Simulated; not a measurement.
Species: Cf2+. Configuration: [Rn] 5f10.

Method: scalar-relativistic Kohn-Sham, r2SCAN, spin-unpolarised, spherical densities, finite nucleus; meta-GGA in the generalised Kohn-Sham scheme; Fermi nuclear charge, rms radius 5.84 fm (estimated from 0.836 A^(1/3) + 0.57 fm); computed with a radial shooting solver on a logarithmic mesh with Libxc functionals.

Energy parts (Ry):
total: -65832.3316
kinetic: 79584.4192
electron-nucleus: -168546.5054
Hartree: 24189.2867
exchange-correlation: -1059.5322

Orbitals (lengths in bohr, moments of r in powers of bohr; r(max) is where P^2 peaks):
orbital  occ.  eigenvalue (Ry)    r(max)   <1/r>
1s          2        -9969.840  0.007210   138.0
2s          2        -1914.449   0.04368   32.60
2p          6        -1553.037   0.03806   26.21
3s          2        -494.9512    0.1241   11.95
3p          6        -395.7902    0.1285   10.17
3d         10        -317.6969    0.1055   9.353
4s          2        -132.0266    0.2757   5.228
4p          6        -99.62531    0.2975   4.527
4d         10        -69.73069    0.3001   4.083
4f         14        -39.16276    0.2582   3.740
5s          2        -30.91436    0.5649   2.394
5p          6        -20.65642    0.6301   2.047
5d         10        -10.51694    0.7034   1.718
5f         10         -1.33462    0.8695   1.144
6s          2         -5.26717     1.192   1.013
6p          6         -2.88018     1.445  0.7854

The highest occupied level is 5f at -18.158 eV. The density falls to 0.001 e/bohr^3 at r = 3.55 bohr. Summed over all electrons, <r^2> = 53.83 bohr^2, which gives a Langevin (diamagnetic) susceptibility term of -42.6 x 10^-6 cm^3/mol. The electron density at the nucleus is 1.149e+07 e/bohr^3 (large components only). For comparison, the ionisation energy in NIST's Atomic Spectra Database is 22.4 eV (semi-empirical). In exact Kohn-Sham theory the highest level is minus the ionisation energy, but local and semilocal functionals leave it too shallow, through self-interaction and a potential that decays too fast; potentials with the right tail come closer.

Beside tabulated values, note that spin-unpolarised runs miss the spin-polarisation part of the exchange energy of open shells, and scalar-relativistic runs lack spin-orbit coupling.

Run time: the calculation behind this took 0.15 s of wall time on one thread (processor not recorded).
